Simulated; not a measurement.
Program: an electronic-structure code.

Input file:

```yaml
crystal:
  periodic: [false, false, false]
  atoms:
    - { symbol: O, position_ang: [1.234158, -0.53227, -1.415813] }
    - { symbol: Si, position_ang: [0.523378, -1.052329, 0.012592] }
    - { symbol: S, position_ang: [-1.470009, -0.23844, 0.288596] }
    - { symbol: B, position_ang: [-0.965247, 1.461637, 0.639944] }
    - { symbol: F, position_ang: [-1.922083, 2.368695, 0.838627] }
    - { symbol: H, position_ang: [0.752556, -0.756545, -2.221203] }
    - { symbol: H, position_ang: [1.434156, -0.5745, 1.08612] }
    - { symbol: H, position_ang: [0.315267, -2.533041, 0.041779] }
    - { symbol: H, position_ang: [0.186223, 1.810492, 0.712357] }
basis:
  gaussian: { orbitals: cc-pVDZ }
hamiltonian:
  xc: pbe0
  dispersion: d4
neb:
  order_check: false
  images: 5
  f_tol: 0.05
  max_iterations: 8
  final_atoms:
    - { symbol: H, position_ang: [-0.31000211, 1.41153625, 1.89183606] }
    - { symbol: H, position_ang: [-1.37526256, -1.13675971, -0.23019091] }
    - { symbol: H, position_ang: [0.88650257, 0.85655761, 0.39542117] }
    - { symbol: H, position_ang: [1.31652944, -0.90423662, -2.21509538] }
    - { symbol: F, position_ang: [-1.14153653, 1.5052407, -0.18414208] }
    - { symbol: B, position_ang: [-0.38622642, 0.91687418, 0.79054221] }
    - { symbol: S, position_ang: [-0.83941518, -1.00658648, 1.01224103] }
    - { symbol: Si, position_ang: [1.29835926, -0.80550593, 0.04861243] }
    - { symbol: O, position_ang: [0.63945054, -0.883421, -1.52622551] }
  initial_path: idpp
```

Launched with:

```bash
$ dft run input.yaml --threads 2 --pin off --max-ram 3072MiB --backend cpu --events-out ev --progress --plain --runs-dir out
```

Does this input run?

The program refused the input.

```
Error: 8 input errors — fix all and re-run
  1. invalid value for `neb.final_atoms`: atom 0 is H but atom 0 of crystal.atoms is O — the final endpoint must list the same atoms in the same order
  2. invalid value for `neb.final_atoms`: atom 1 is H but atom 1 of crystal.atoms is Si — the final endpoint must list the same atoms in the same order
  3. invalid value for `neb.final_atoms`: atom 2 is H but atom 2 of crystal.atoms is S — the final endpoint must list the same atoms in the same order
  4. invalid value for `neb.final_atoms`: atom 3 is H but atom 3 of crystal.atoms is B — the final endpoint must list the same atoms in the same order
  5. invalid value for `neb.final_atoms`: atom 5 is B but atom 5 of crystal.atoms is H — the final endpoint must list the same atoms in the same order
  6. invalid value for `neb.final_atoms`: atom 6 is S but atom 6 of crystal.atoms is H — the final endpoint must list the same atoms in the same order
  7. invalid value for `neb.final_atoms`: atom 7 is Si but atom 7 of crystal.atoms is H — the final endpoint must list the same atoms in the same order
  8. invalid value for `neb.final_atoms`: atom 8 is O but atom 8 of crystal.atoms is H — the final endpoint must list the same atoms in the same order
```

Run time: the PBE0-D4/cc-pVDZ path search behind this (9 atoms in its input) lasted 0.02 s of wall time on 2 threads of Arm Neoverse V1. The host was shared with other jobs. The program was a development build.
